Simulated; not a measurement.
A run for the program: R-CCSD(T)/aug-cc-pVDZ on BFH2 (SMILES BF) with ghost functions, monomers drawn apart or pushed together.

Input:
```yaml
crystal:
  periodic: [false, false, false]
  atoms:
    - {symbol: B, position_ang: [-0.12648168, -0.37308079, 1.43733706]}
    - {symbol: F, position_ang: [0.93690420, 0.37918232, 0.92206819]}
    - {symbol: H, position_ang: [-1.22100995, 0.09350058, 1.20949699]}
    - {symbol: H, position_ang: [-0.02571032, -1.56617162, 1.25309006]}
basis:
  gaussian:
    orbitals: aug-cc-pVDZ
    ghost_atoms:
      - {symbol: N, position_ang: [-0.07366658, -0.27408686, 3.74694843]}
      - {symbol: H, position_ang: [-0.12392072, 0.70933281, 4.00095450]}
      - {symbol: H, position_ang: [0.83354247, -0.62973739, 4.03781457]}
      - {symbol: H, position_ang: [-0.79798581, -0.77810808, 4.25052914]}
magnetization: {spin_polarized: false}
correlation: {method: ccsd_t, electrons: outside_noble_gas}
scf: {lower_state_search: off}
```

Program output:

```
WARN dft: RAYON_NUM_THREADS=1 ignored (pool sized by the plan → 1); use --threads N
Functional definition: HF
these checks for a lower state are left out or cut short: stability, starts, cluster_reference, orbital_swaps, neighbouring_geometries, increment
integrals: 0.17 GiB planned
985 factors; integrals over basis functions are off by at most 1.0e-3 eV
mean field: 0.20 GiB planned
mean field evaluation 1: about -3408.4887 eV, gradient 2.4e1 eV
mean field evaluation 2: about -3408.4873 eV, gradient 2.4e1 eV
mean field evaluation 4: about -3409.7644 eV, gradient 1.9e0 eV
mean field evaluation 8: about -3409.7812 eV, gradient 3.6e-4 eV
mean field -3409.78123806 eV, -125.3071492661 hartree, gradient 9.6e-7 eV, S^2 0.000000; 0 other end points of the search recorded, 0 dependent functions left out
2 core orbitals not correlated
reference -3409.78123806 eV, -125.3071492661 hartree; 6, 6 occupied and 106, 106 virtual orbitals, 985 factors
second order -8.11543935 eV of doubles, -0.00000000 eV of singles
coupled cluster: 0.58 GiB planned
cycle   1  -8.28768737 eV  change   -1.7e-1 eV  update   8.1e-2
cycle   2  -8.52261293 eV  change   -2.3e-1 eV  update   2.4e-2
cycle   3  -8.59470619 eV  change   -7.2e-2 eV  update   1.5e-2
cycle   4  -8.59051679 eV  change    4.2e-3 eV  update   4.1e-3
cycle   5  -8.58846077 eV  change    2.1e-3 eV  update   2.0e-3
cycle   6  -8.58944132 eV  change   -9.8e-4 eV  update   5.6e-4
cycle   7  -8.58937005 eV  change    7.1e-5 eV  update   1.7e-4
cycle   8  -8.58928715 eV  change    8.3e-5 eV  update   5.6e-5
cycle   9  -8.58929983 eV  change   -1.3e-5 eV  update   2.1e-5
cycle  10  -8.58931029 eV  change   -1.0e-5 eV  update   7.3e-6
perturbative correction -0.20450808 eV, -0.0075155333 hartree
Total energy: -3418.57505643 eV, -125.6303161305 hartree
Checks for a lower state left out: stability, starts, cluster_reference, orbital_swaps, neighbouring_geometries, increment
```

Self-consistency was reached.

Cost: around 4 core-seconds (rough).
